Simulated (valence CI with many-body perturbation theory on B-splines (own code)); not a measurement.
E1 transitions of Ds⁵⁺

Method: relativistic CI+MBPT: five valence electrons over a frozen Dirac-Fock core [Rn] 5f14, a basis of 7 s, 7 p, 8 d, 6 f, 4 g, 1 h functions for each j, with the one-electron correlation potential Σ1 (screened to all orders), the two-electron term Σ2, the three-electron term Σ3, Breit, model QED; selected single and double excitations, second order for the rest, scaled by the run's own slope (own B-spline code, finite nucleus).

No measured spectrum was set against this ion. As an estimate, terms of the open shell hold to 2 to 4 % of their energy, and close levels can change places; different configurations can be misplaced against each other by 1,000 to 8,000 cm⁻¹. Among the levels kept, up to 1800 cm⁻¹ of a level comes from second order outside the variational space, and about a tenth of that is noise between levels of different J, which matters for small intervals.

Lines 151 to 200 of 556 in falling wavelength, among levels below 26.179 eV, chosen from the strongest by gf and those to the six lowest levels. Wavelengths and rates use the calculated energies, so an error of 2000 cm⁻¹ moves a line at 1127 Å by 2.3 % and its rate by three times that or more. Electric multipoles are in the length gauge, E1 and E2 with the static RPA response of the core. Weak lines are less certain than strong ones. Lines between different terms over intervals too small for the method are left out, as are lines whose strength nearly cancels. Where a level lies close to another of its J and parity, the split of strength between their lines is uncertain. The highest levels of a list are the least certain.

Levels are named by their leading jj configuration (3d3/2^4 stands for four electrons in 3d with j = 3/2), which in mixed levels can hold well under half, so a name can repeat and another be missing. Letters in brackets count levels of one name in rising energy.

```csv
λ vac (Å),Upper,Lower,A (s⁻¹),log gf,Branch %
1127,(6d3/2^3 6d5/2 7p1/2) J=7/2 [a],(6d3/2^2 6d5/2^3) J=9/2 [a],7.79e+07,-0.93,7.6
1126,(6d3/2^2 6d5/2^2 7p1/2) J=11/2 [b],(6d3/2^2 6d5/2^2 7s) J=13/2,6.53e+08,0.17,15.1
1125,(6d3/2^2 6d5/2^2 7p1/2) J=5/2 [c],(6d3/2^2 6d5/2^2 7s) J=5/2 [a],1.05e+08,-0.92,3.1
1123,(6d3/2^3 6d5/2 7p1/2) J=7/2 [b],(6d3/2^3 6d5/2 7s) J=7/2 [a],1.42e+08,-0.67,4.5
1121,(6d3/2^3 6d5/2 7p3/2) J=11/2,(6d3/2 6d5/2^3 7s) J=13/2,1.40e+08,-0.50,1.9
1119,(6d3/2^2 6d5/2^2 7p1/2) J=7/2 [c],(6d3/2^3 6d5/2 7s) J=7/2 [b],1.54e+08,-0.64,6.7
1117,(6d3/2 6d5/2^3 7p1/2) J=5/2 [a],(6d3/2^2 6d5/2^2 7s) J=7/2 [c],1.10e+08,-0.91,3.6
1114,(6d3/2^2 6d5/2^2 7p1/2) J=9/2 [a],(6d3/2^2 6d5/2^3) J=7/2 [d],1.04e+08,-0.71,7.0
1113,(6d3/2^2 6d5/2^2 7p1/2) J=7/2 [b],(6d3/2^2 6d5/2^3) J=9/2 [c],1.49e+08,-0.65,5.8
1108,(6d3/2^3 6d5/2 7p1/2) J=5/2 [b],(6d3/2^3 6d5/2 7s) J=7/2 [a],4.47e+08,-0.31,12.1
1102,(6d3/2^2 6d5/2^2 7p1/2) J=11/2 [a],(6d3/2^2 6d5/2^3) J=9/2 [c],6.77e+07,-0.83,4.8
1098,(6d3/2^2 6d5/2^2 7p1/2) J=9/2 [c],(6d3/2^2 6d5/2^2 7s) J=11/2 [a],1.76e+08,-0.50,6.8
1095,(6d3/2^2 6d5/2^2 7p1/2) J=7/2 [d],(6d3/2 6d5/2^4) J=9/2,2.72e+08,-0.41,8.0
1084,(6d3/2^2 6d5/2^2 7p1/2) J=7/2 [e],(6d3/2^2 6d5/2^2 7s) J=9/2 [b],1.72e+08,-0.62,5.1
1079,(6d3/2 6d5/2^3 7p1/2) J=11/2 [c],(6d3/2 6d5/2^3 7s) J=13/2,8.66e+07,-0.74,2.3
1078,(6d3/2^2 6d5/2^2 7p1/2) J=7/2 [b],(6d3/2^3 6d5/2 7s) J=5/2 [b],9.51e+07,-0.88,3.7
1074,(6d3/2^3 6d5/2 7p1/2) J=5/2 [a],(6d3/2^3 6d5/2 7s) J=3/2 [a],1.26e+08,-0.88,13.8
1072,(6d3/2^3 6d5/2 7p3/2) J=9/2 [a],(6d3/2 6d5/2^3 7s) J=11/2 [a],6.98e+07,-0.92,1.7
1068,(6d3/2^2 6d5/2^2 7p1/2) J=9/2 [d],(6d3/2^2 6d5/2^2 7s) J=9/2 [b],1.27e+08,-0.66,4.3
1056,(6d3/2 6d5/2^3 7p1/2) J=7/2 [b],(6d3/2^2 6d5/2^2 7s) J=7/2 [c],1.07e+08,-0.84,3.3
1050,(6d3/2^3 6d5/2 7p1/2) J=7/2 [b],(6d3/2^2 6d5/2^3) J=9/2 [a],1.94e+08,-0.59,6.2
1047,(6d3/2^2 6d5/2^2 7p1/2) J=9/2 [a],(6d3/2^2 6d5/2^3) J=7/2 [c],9.00e+07,-0.83,6.0
1044,(6d3/2 6d5/2^3 7p1/2) J=11/2 [c],(6d3/2 6d5/2^3 7s) J=11/2 [a],1.16e+08,-0.64,3.0
1025,(6d3/2^3 6d5/2 7p1/2) J=1/2,(6d3/2^3 6d5/2^2) J=3/2 [a],9.90e+07,-1.51,11.5
1011,(6d3/2^2 6d5/2^2 7p1/2) J=7/2 [a],(6d3/2^3 6d5/2 7s) J=9/2,1.43e+08,-0.75,7.8
1004,(6d3/2^2 6d5/2^2 7p1/2) J=5/2 [e],(6d3/2^2 6d5/2^2 7s) J=5/2 [a],1.21e+08,-0.96,3.1
999.3,(6d3/2^3 6d5/2 7p1/2) J=9/2,(6d3/2^3 6d5/2^2) J=7/2 [b],7.41e+07,-0.96,9.2
985.2,(6d3/2^3 6d5/2 7p1/2) J=3/2 [a],(6d3/2^3 6d5/2^2) J=3/2 [a],2.30e+07,-1.87,2.1
976.6,(6d3/2 6d5/2^3 7p1/2) J=13/2,(6d3/2^2 6d5/2^2 7s) J=11/2 [b],8.73e+07,-0.76,3.6
955.9,(6d3/2^3 6d5/2 7p1/2) J=3/2 [a],(6d3/2^4 7s) J=1/2,7.82e+07,-1.37,7.2
921.1,(6d3/2^3 6d5/2 7p1/2) J=5/2 [a],(6d3/2^3 6d5/2^2) J=7/2 [a],2.25e+07,-1.76,2.5
895.5,(6d3/2^3 6d5/2 7p1/2) J=3/2 [b],(6d3/2^3 6d5/2^2) J=3/2 [a],2.81e+07,-1.87,1.3
871.2,(6d3/2^3 6d5/2 7p1/2) J=3/2 [b],(6d3/2^4 7s) J=1/2,2.92e+07,-1.88,1.4
842.2,(6d3/2^3 6d5/2 7p1/2) J=5/2 [b],(6d3/2^3 6d5/2^2) J=7/2 [a],7.80e+07,-1.30,2.1
841.3,(6d3/2 6d5/2^3 7p1/2) J=9/2 [b],(6d3/2^2 6d5/2^2 7s) J=9/2 [a],1.04e+08,-0.96,3.8
833.6,(6d3/2^3 6d5/2 7p3/2) J=9/2 [b],(6d3/2^2 6d5/2^2 7s) J=7/2 [a],2.15e+08,-0.65,1.7
826.6,(6d3/2^3 6d5/2 7p1/2) J=7/2 [a],(6d3/2^3 6d5/2^2) J=5/2 [a],2.93e+07,-1.62,2.9
821.2,(6d3/2 6d5/2^3 7p1/2) J=11/2 [c],(6d3/2 6d5/2^4) J=9/2,1.06e+08,-0.89,2.8
805.3,(6d3/2^3 6d5/2 7p3/2) J=9/2 [b],(6d3/2^3 6d5/2 7s) J=7/2 [b],1.47e+08,-0.84,1.2
796.8,(6d3/2^3 6d5/2 7p3/2) J=7/2 [c],(6d3/2^3 6d5/2 7s) J=7/2 [b],1.75e+08,-0.87,1.7
784.5,(6d3/2^3 6d5/2 7p1/2) J=7/2 [b],(6d3/2^3 6d5/2^2) J=5/2 [a],7.62e+07,-1.25,2.4
784.2,(6d3/2^3 6d5/2 7p1/2) J=3/2 [a],(6d3/2^4 6d5/2) J=5/2,1.38e+08,-1.29,12.7
782.0,(6d3/2^2 6d5/2^2 7p1/2) J=3/2 [a],(6d3/2^3 6d5/2^2) J=3/2 [a],7.92e+07,-1.54,6.4
782.0,(6d3/2^3 6d5/2 7p3/2) J=7/2 [b],(6d3/2^2 6d5/2^2 7s) J=9/2 [a],2.43e+08,-0.75,2.6
778.3,(6d3/2^2 6d5/2^2 7p1/2) J=5/2 [a],(6d3/2^3 6d5/2^2) J=7/2 [a],2.09e+08,-0.94,15.5
778.2,(6d3/2^2 6d5/2^2 7p1/2) J=9/2 [a],(6d3/2^3 6d5/2^2) J=11/2,1.42e+08,-0.89,9.5
775.7,(6d3/2^2 6d5/2^2 7p1/2) J=1/2 [a],(6d3/2^3 6d5/2^2) J=3/2 [a],4.63e+08,-1.08,27.1
772.7,(6d3/2^2 6d5/2^2 7p1/2) J=9/2 [b],(6d3/2^3 6d5/2^2) J=7/2 [b],3.37e+08,-0.52,14.5
769.7,(6d3/2 6d5/2^3 7p1/2) J=7/2 [b],(6d3/2^2 6d5/2^3) J=9/2 [b],2.44e+08,-0.76,7.5
768.0,(6d3/2^2 6d5/2^2 7p1/2) J=7/2 [a],(6d3/2^3 6d5/2^2) J=7/2 [a],8.86e+07,-1.20,4.8
```

Timing: the run behind this took 16 min of wall time on one thread of Intel Xeon at 2.3 GHz. The host was shared, so the time is rough.
